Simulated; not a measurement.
Trial structure: CH6F2Si2 (intended: SMILES FC(F)([SiH3])[SiH3]), all coordinates scaled by 1.20.

```xyz
11

F     -0.1700    -2.3117     0.3086
C     -0.0730    -0.8371    -0.4425
F     -0.1233    -1.0500    -2.0857
Si     1.8517     0.1621     0.1215
Si    -1.7991     0.4406     0.1971
H      1.9592     1.7312    -0.6789
H      1.9095     0.3876     1.8708
H      3.2064    -0.8485    -0.3846
H     -3.3111    -0.3513    -0.2497
H     -1.7002     2.0104    -0.6032
H     -1.7500     0.6668     1.9466
```
Charge 0, spin multiplicity 1.

Calculation: B3LYP (VWN5)/def2-TZVP, restricted.

After 9 energy evaluations the energy has fallen by 5.92 eV and the intended bonds are there. Against the start: Newly counted as bonds: F1–C2 (1.66 → 1.40 Å), C2–F3 (1.66 → 1.40 Å), Si4–H6 (1.76 → 1.48 Å), Si4–H7 (1.76 → 1.48 Å), Si4–H8 (1.76 → 1.48 Å), Si5–H9 (1.76 → 1.48 Å), Si5–H10 (1.76 → 1.48 Å), Si5–H11 (1.76 → 1.48 Å). The end point (C2v): minimum.

Final geometry:
```xyz
11

F     -0.1364    -1.8625     0.2766
C     -0.0523    -0.6000    -0.3172
F     -0.0979    -0.8230    -1.6963
Si     1.6837     0.1264     0.0995
Si    -1.6395     0.3800     0.1682
H      1.8159     1.4356    -0.5776
H      1.7741     0.3063     1.5655
H      2.7088    -0.8236    -0.3812
H     -2.8157    -0.4021    -0.2668
H     -1.5994     1.6962    -0.5070
H     -1.6412     0.5669     1.6362
```

Bonds are judged by distance (1.2 times the sum of covalent radii, 1.32 for bridging hydrogen, 1.5 where pieces are held stiffly; atoms across a flat four-ring of two O, N, S or halogen bridges, and doubly bridged s-block atoms, are not joined).
